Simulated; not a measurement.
Calculated with an electronic-structure code (gas phase, PBE0-D4/def2-TZVP geometries, no zero-point term in ΔE). CCSD(T)/CBS is the MP2 limit (def2-TZVPP, def2-QZVPP) plus CCSD(T) − MP2 in def2-TZVPP, frozen cores. DFT in def2-TZVPP. B3LYP here is the variant with VWN-RPA as its local correlation; programs differ in this. One conformer a species, not always the lowest.

Consider the ligand exchange at the Si–C bond: `N[SiH2]C[SiH2]N` + `NCN` → `NCN[SiH2]N` + `C[SiH2]N`.

`N[SiH2]C[SiH2]N`:

```xyz
15

N    -1.513   -0.135    1.355
Si    0.172   -0.442    1.494
C     1.138    0.671    0.343
Si    0.397    0.766   -1.366
N    -0.439   -0.721   -1.685
H    -1.963   -0.391    0.490
H    -2.115   -0.280    2.149
H     0.582   -1.847    1.179
H     0.525   -0.191    2.919
H     2.171    0.310    0.283
H     1.172    1.684    0.758
H    -0.632    1.835   -1.462
H     1.466    1.091   -2.360
H    -1.039   -0.763   -2.495
H     0.075   -1.586   -1.601
```

`NCN`:

Z-matrix (Å, degrees):
```
C
N 1 1.459
N 1 1.440 2 113.7
H 1 1.094 2 106.9 3 -119.6
H 1 1.099 2 113.6 3 122.8
H 2 1.013 1 110.9 3 166.8
H 2 1.014 1 110.8 3 -74.4
H 3 1.012 1 110.9 2 70.0
H 3 1.014 1 109.4 2 -47.9
```

`NCN[SiH2]N`:

Cartesian coordinates in Å:
```
N 1.808 1.330 1.171
C 0.476 0.829 0.896
N 0.559 -0.414 0.185
Si -0.424 -0.874 -1.143
N -2.076 -1.282 -0.916
H 2.277 1.566 0.305
H 1.773 2.161 1.749
H -0.033 0.725 1.865
H -0.145 1.508 0.288
H 1.143 -1.093 0.649
H -0.470 0.287 -2.071
H 0.253 -2.073 -1.697
H -2.356 -2.104 -0.406
H -2.784 -0.568 -0.876
```

`C[SiH2]N`:

```xyz
10

C     1.308    0.345    0.357
Si   -0.531    0.009    0.444
N    -1.284   -0.506   -1.015
H     1.686    0.665    1.332
H     1.531    1.134   -0.366
H     1.859   -0.551    0.060
H    -1.217    1.261    0.867
H    -0.766   -1.060    1.453
H    -1.447    0.143   -1.767
H    -1.141   -1.439   -1.366
```

```
             level  ΔE (kJ/mol)  difference from CCSD(T)/CBS
            PBE-D4        -42.5                          6.6
         r2SCAN-D4        -47.5                          1.6
           PBE0-D4        -43.7                          5.4
          B3LYP-D4        -50.1                         -1.0
           ωB97X-V        -48.1                          1.0
           ωB97M-V        -47.5                          1.6
            B2PLYP        -55.4                         -6.3
               PBE        -47.5                          1.6
            r2SCAN        -48.7                          0.4
              PBE0        -48.2                          0.9
             B3LYP        -58.3                         -9.2
     HF/def2-TZVPP        -63.3                        -14.2
    MP2/def2-TZVPP        -49.3                         -0.2
SCS-MP2/def2-TZVPP        -51.9                         -2.8
   CCSD/def2-TZVPP        -49.7                         -0.6
CCSD(T)/def2-TZVPP        -47.5                          1.6
     HF/def2-QZVPP        -64.8                        -15.7
    MP2/def2-QZVPP        -50.7                         -1.6
SCS-MP2/def2-QZVPP        -53.4                         -4.3
      HF/CBS(def2)        -65.0                        -15.9
     MP2/CBS(def2)        -50.8                         -1.7
    CCSD/CBS(def2)        -51.3                         -2.2
       CCSD(T)/CBS        -49.1                            0
```

Largest T1 diagnostic among the species: 0.010.

The D4 term adds +8.3 kJ/mol with B3LYP and +4.4 kJ/mol with PBE0; it sums over pairs of atoms, weighted by their polarisabilities, and B3LYP, whose exchange is more repulsive, gets the larger term. In def2-TZVPP, CCSD(T) changes the Hartree–Fock value by +15.8 kJ/mol (the triples alone add +2.2 kJ/mol) and MP2 changes it by +14.0 kJ/mol.

CCSD(T)/CBS has its own doubt, a few kJ/mol and more with outer-core shells, so smaller differences from it don't rank the levels.

Wall times of runs on species here (9 to 15 atoms): PBE-D4/def2-TZVPP single point (4 runs), 1.9 to 2.8 s each on 2 to 4 threads, plus one NVIDIA H100 GPU for one of the runs; B3LYP-D4/def2-TZVPP single point (4 runs), 2.6 to 4.9 s each on 2 to 4 threads, plus one NVIDIA H100 GPU for one of the runs; wB97X-V/def2-TZVPP single point (4 runs), 4.2 to 8 s each on 2 to 4 threads, plus one NVIDIA H100 GPU for one of the runs; wB97M-V/def2-TZVPP single point (4 runs), 4.4 to 11 s each on 2 to 4 threads, plus one NVIDIA H100 GPU for one of the runs; PBE0-D4/def2-TZVP relaxation (4 runs), 14 to 35 s each on 2 to 4 threads, plus one NVIDIA H100 GPU for one of the runs; PBE0-D4/def2-TZVP vibrational analysis (2 runs), 65 to 96 s each on 2 threads. They ran on various AMD EPYC and Arm Neoverse processors (where recorded). Some hosts and some GPUs were shared, so the times are rough. The program was a development build.
